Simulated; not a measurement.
Results of a calculation; reference values are marked as such.
Pm I, configuration [Xe] 4f5 6s2.

Code: a radial shooting solver on a logarithmic mesh with Libxc functionals. Model: scalar-relativistic Kohn-Sham, exchange-only r2SCAN, spin-polarised, spherical densities, finite nucleus; open shells are filled with parallel spins first (spin-orbit coupling, left out, can overturn this in heavy ions); meta-GGA in the generalised Kohn-Sham scheme; Fermi nuclear charge, rms radius 4.962 fm.

Energy parts (eV):
part                  energy
total             -272599.22
kinetic            290827.48
electron-nucleus  -662979.52
Hartree            105699.50
exchange            -6146.68

Orbitals (lengths in bohr, moments of r in powers of bohr):
orbital  occ.  eigenvalue (eV)   <1/r>      <r>
1s up       1        -45089.09   67.41  0.02318
1s down     1        -45089.09   67.41  0.02318
2s down     1        -7350.849   15.61  0.09893
2s up       1        -7350.821   15.61  0.09893
2p down     3        -6560.922   14.67  0.08711
2p up       3        -6560.908   14.67  0.08711
3s up       1        -1610.608   5.711   0.2601
3s down     1        -1608.717   5.716   0.2599
3p up       3        -1361.059   5.382   0.2586
3p down     3        -1359.162   5.387   0.2583
3d up       5        -1018.926   5.098   0.2364
3d down     5        -1017.439   5.103   0.2361
4s up       1        -325.4526   2.379   0.5936
4s down     1        -320.1449   2.380   0.5932
4p up       3        -243.0411   2.192   0.6283
4p down     3        -237.6407   2.194   0.6278
4d up       5        -126.1151   1.920   0.6891
4d down     5        -120.5839   1.921   0.6891
5s up       1         -43.6649  0.9168    1.439
5s down     1         -40.4815  0.8917    1.473
5p up       3         -23.6863  0.7779    1.676
5p down     3         -21.3193  0.7516    1.726
6s up       1          -3.1760  0.2754    4.509
6s down     1          -2.8329  0.2567    4.816
4f up       5          -2.3367   1.317    1.035

The highest occupied level is 4f up at -2.337 eV. The spin density at the nucleus is 6.96 e/bohr^3 (1s 0.03, 2s -0.16, 3s -10.26, 4s -0.97, 5s 15.45, 6s 2.88). Summed over all electrons, <r^2> = 91.71 bohr^2, which gives a Langevin (diamagnetic) susceptibility term of -72.6 x 10^-6 cm^3/mol. The density falls to 0.001 e/bohr^3 at r = 5.42 bohr. Spin moment in Bohr magnetons: 5. The electron density at the nucleus is 5.136e+05 e/bohr^3 (large components only). For comparison, the ionisation energy in NIST's Atomic Spectra Database is 5.582 eV (measured). In exact Kohn-Sham theory the highest level is minus the ionisation energy, but local and semilocal functionals leave it too shallow, through self-interaction and a potential that decays too fast; potentials with the right tail come closer.

Run time: the calculation behind this took 0.37 s of wall time on one thread (processor not recorded).
